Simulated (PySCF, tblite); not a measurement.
Isomers of C7H17NSi. All values are computed: GFN2-xTB (tblite) harmonic vibrations without scaling, gas phase. Errors from tens to a few hundred cm⁻¹ against measured bands are possible. Modes of hydrogen on silicon can be 10 to 20 % off. One conformer each.

Electronic energies: PBE0/pcSseg-1 single points on the GFN2-xTB geometries (PySCF, gas phase).

```csv
SMILES,"electronic energy, lowest = 0 (kcal/mol)"
C=CC[C@@H](C)[SiH2]N(C)C,35.7
CN(C)[SiH2]C1CCCC1,16.9
CC(C)(C)[Si@@H]1CCCN1,0.0
```

Problem. How do GFN2-xTB zero-point energies change the relative energies?

Solution. 
```csv
SMILES,ZPE (kcal/mol),of it from modes above 1550 cm⁻¹,electronic (kcal/mol),"with ZPE, lowest = 0 (kcal/mol)",lowest mode (cm⁻¹),rings
CC(C)(C)[Si@@H]1CCCN1,143.6,72.3,0.0,0.0,39,1
CN(C)[SiH2]C1CCCC1,142.4,70.0,16.9,15.6,40,1
C=CC[C@@H](C)[SiH2]N(C)C,139.7,73.0,35.7,31.7,44,0
```

The zero-point energies span 3.9 kcal/mol, from `C=CC[C@@H](C)[SiH2]N(C)C` to `CC(C)(C)[Si@@H]1CCCN1`. The order is unchanged.

Problem. And how do the electronic energies of GFN2-xTB itself compare?

Solution. `CC(C)(C)[Si@@H]1CCCN1` 4.8; `CN(C)[SiH2]C1CCCC1` 0.0; `C=CC[C@@H](C)[SiH2]N(C)C` 27.9 kcal/mol, lowest = 0. Against the energies above, taken from the same isomer `CC(C)(C)[Si@@H]1CCCN1`, the largest difference is 21.7 kcal/mol.

Problem. What do entropy and thermal enthalpy add at 298.15 K and 1 bar (rigid rotor, harmonic oscillator, one conformer each)?

Solution. 
```csv
SMILES,point group,symmetry number,S (cal/(mol K)),H − H(0) (kcal/mol),ZPE + H − H(0) − TS (kcal/mol)
CC(C)(C)[Si@@H]1CCCN1,C1,1,104.7,7.98,120.4
CN(C)[SiH2]C1CCCC1,C1,1,108.6,8.05,118.1
C=CC[C@@H](C)[SiH2]N(C)C,C1,1,113.9,8.92,114.7
```

Wall times with 26 atoms in the input: PBE0/pcSseg-1 NMR shielding in PySCF (3 runs), 52 s to 1.9 min each. They ran on one thread of Arm Neoverse N1 or Arm Neoverse V2. The hosts were shared with other jobs, which can slow a run.
